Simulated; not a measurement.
A made-up structure of CHB$_{2}$F, singlet:

B1  (-0.328, 1.440, -0.426)
C2  (-0.006, 0.026, -0.010)
B3  (0.319, -1.399, 0.413)
F4  (0.624, -2.740, 0.811)
H5  (-0.609, 2.672, -0.788)
(Å)

It is relaxed with PBE-D4/def2-SVP and then PBE0-D4/def2-TZVP. Atoms count as bonded within 1.22 times the sum of their covalent radii (H–H: 0.88 Å). The end point is not checked to be a true minimum.

Question: Does its bonding change? (A judgement: the text doesn't fix the answer.)

Answer: The calculation gives: No: no bond forms or breaks.

Where it ends: The first stage lowers the energy by 1.46 eV in 5 steps. It ends as CHB₂F ([BH][C][B][F]):
```xyz
5
angstrom
B -0.2930 1.2858 -0.3800
C -0.0055 0.0237 -0.0079
B 0.2845 -1.2488 0.3689
F 0.5574 -2.4461 0.7233
H -0.5435 2.3854 -0.7043
```

Labels in which every atom is bracketed show which atoms are joined, not bond orders.

For scale, one of the runs: PBE0-D4/def2-TZVP relaxation, 130 basis functions, launched by `dft run in.yaml --threads 2 --pin off --events-out ev --progress --plain --max-ram 4352MiB`. Hardware: 2 CPU threads of an Arm Neoverse V1, shared host. Wall time about 7.5 s.
